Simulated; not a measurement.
Basis sets compared for dibenziodolium (C₁₂H₈I⁺). Charge 1, multiplicity 1. Geometry PBE-D4/def2-SVP. The program on 4 threads of Arm Neoverse V1 on a shared host; times are rough, and most runs start from earlier orbitals.

Cartesian coordinates in Å:
```
C -0.086 -0.521 -3.533
C 1.092 -0.844 -2.837
C 1.184 -0.661 -1.453
C 0.093 -0.144 -0.717
C -1.058 0.160 -1.474
C -1.199 -0.004 -2.847
I -2.602 0.927 -0.205
C -1.115 0.615 1.302
C -1.312 0.896 2.650
C -0.230 0.631 3.508
C 0.972 0.110 3.000
C 1.120 -0.156 1.634
C 0.063 0.092 0.728
H -0.150 -0.669 -4.621
H 1.955 -1.248 -3.386
H 2.113 -0.919 -0.926
H -2.122 0.250 -3.388
H -2.254 1.303 3.044
H -0.340 0.837 4.583
H 1.809 -0.092 3.683
H 2.068 -0.564 1.254
```

In the def2 sets I takes a core potential; there is no spin–orbit coupling.

```json
{"level": "PBE-D4/def2-SVP", "functions": "234", "energy (Eh)": "-758.6083", "HOMO (eV)": "-9.86", "LUMO (eV)": "-7.67", "wall time": "7 s"}
{"level": "PBE0-D4/def2-SVP", "functions": "234", "energy (Eh)": "-758.6634", "HOMO (eV)": "-10.76", "LUMO (eV)": "-6.86", "wall time": "13 s"}
```

Task: Estimate the rows for PBE-D4/def2-TZVP, PBE0-D4/def2-TZVP (with forces).

Result: 
```csv
level,functions,energy (Eh),HOMO (eV),LUMO (eV),wall time
PBE-D4/def2-TZVP,470,-759.1037,-9.85,-7.64,18 s
PBE0-D4/def2-TZVP (with forces),470,-759.1553,-10.71,-6.80,63 s
```
